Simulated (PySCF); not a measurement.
An unknown gives this computed stick spectrum. Theory: TDDFT PBE0/def2-SVPD, vertical, gas phase, core orbitals frozen in the response (PySCF 2.14.0, density-fitted response routines). Geometries: GFN2-xTB, one conformer each.

| state | E (eV) | f |
| --- | --- | --- |
| S1 | 3.25 | 0.0040 |
| S2 | 3.93 | 0.0001 |
| S3 | 5.59 | 0.029 |
| S4 | 5.64 | 0.0003 |
| S5 | 5.84 | 0.0026 |
| S6 | 6.20 | 0.084 |
| S7 | 6.33 | 0.0044 |
| S8 | 6.38 | 0.016 |

Orbital energies (eV): HOMO-3 -8.98, HOMO-2 -8.58, HOMO-1 -8.37, HOMO -6.52, LUMO -1.64, LUMO+1 -0.90, LUMO+2 0.16.

Problem. Which candidate is it? All have the formula C5H8N2Si.
A. `N#CCC[C@H]([SiH3])C#N`
B. `Cc1cnncc1[SiH3]`
C. `CC#C[Si@@H](N)CC#N`
D. `C=N[SiH2]n1cccc1`
E. `C#CCNC[SiH2]C#N`

Solution. B. Its S1, at 3.25 eV, is the lowest among the candidates; the nearest of the others has S1 at 3.96 eV. S1 is HOMO→LUMO (99%). Löwdin shares by element: HOMO nitrogen 75%, carbon 15% or more; LUMO carbon 37% or more, nitrogen 36% (atoms not listed hold the other 28%). At the same level the other candidates give, for their lowest levels:
- `CC#C[Si@@H](N)CC#N`: 5.93 eV (f 0.002); 6.13 eV (f 0.024); 6.30 eV (f 0.006); 6.33 eV (f 0.009); 6.65 eV (f 0.005); T1 4.96 eV; HOMO -7.69, LUMO -0.27 eV
- `N#CCC[C@H]([SiH3])C#N`: 7.38 eV (f 0.004); 7.72 eV (f 0.057); 7.80 eV (f 0.011); 7.84 eV (f 0.011); 7.99 eV (f 0.004); T1 6.29 eV; HOMO -9.01, LUMO -0.30 eV
- `C#CCNC[SiH2]C#N`: 5.20 eV (f 0.021); 5.53 eV (f 0.000); 5.95 eV (f 0.028); 6.23 eV (f 0.017); 6.37 eV (f 0.010); T1 4.91 eV; HOMO -6.78, LUMO -0.48 eV
- `C=N[SiH2]n1cccc1`: 3.96 eV (f 0.001); 4.11 eV (f 0.001); 4.96 eV (f 0.013); 5.50 eV (f 0.004); 5.85 eV (f 0.006); T1 3.39 eV; HOMO -6.09, LUMO -1.22 eV
Triplets come from the Tamm–Dancoff approximation.

Time and hardware: 5 timed runs behind this (TDDFT PBE0/def2-SVPD; inputs of 16 atoms) took 47 s to 2 min of wall time each (median 54 s), on one thread of Arm Neoverse N1 or Arm Neoverse V2 (where recorded). Some hosts were shared with other jobs.
